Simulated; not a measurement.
Values are calculated unless marked as measured or tabulated.
Neutral bohrium inside a hard spherical wall (all orbitals vanish at R), configuration held at [Rn] 5f14 6d5 7s2 and not refilled when levels cross. Level of theory: scalar-relativistic Kohn-Sham, PBE, spin-polarised, spherical densities, finite nucleus; open shells are filled with parallel spins first (spin-orbit coupling, left out, can overturn this in heavy ions); Fermi nuclear charge, rms radius 5.97 fm (estimated from 0.836 A^(1/3) + 0.57 fm) (a radial shooting solver on a logarithmic mesh with Libxc functionals). Eigenvalues in eV for spin up, with the zero of energy where the potential of the charges vanishes at infinity; a dash marks a level that is unbound or too diffuse for the functional's potential to be trusted. A positive occupied level is held by the wall or, in an anion where self-interaction has pushed it up, behind a barrier. The pressure on the wall is -dE/dV.

R (bohr)  E (hartree)  kinetic (hartree)    e(6p)    e(5f)   e(7s)   e(6d)  e(7p, empty)  e(7d, empty)  pressure (GPa)
free      -41479.9261          52902.815  -44.257  -35.999  -8.004  -5.297        -1.401             -               0
20        -41479.9261          52902.815  -44.257  -35.999  -8.004  -5.297        -1.401             -        < 0.0001
8         -41479.9232          52902.844  -44.104  -35.843  -7.885  -5.162        -0.875         4.847           0.134
6         -41479.8872          52903.112  -43.129  -34.827  -7.063  -4.302         1.079        10.707            3.34
5         -41479.7769          52903.768  -41.356  -32.926  -5.320  -2.684         4.475        18.284            19.1
3         -41476.9609          52916.333  -26.197  -15.536  20.991  15.122        47.031        84.700            1340
2.5       -41472.3715          52935.643  -12.661   -0.475  53.844  33.844        93.742        145.86            5700

Cost: 7 timed runs behind this took 0.34 to 0.42 s of wall time each (median 0.36 s), on one thread (processor not recorded).
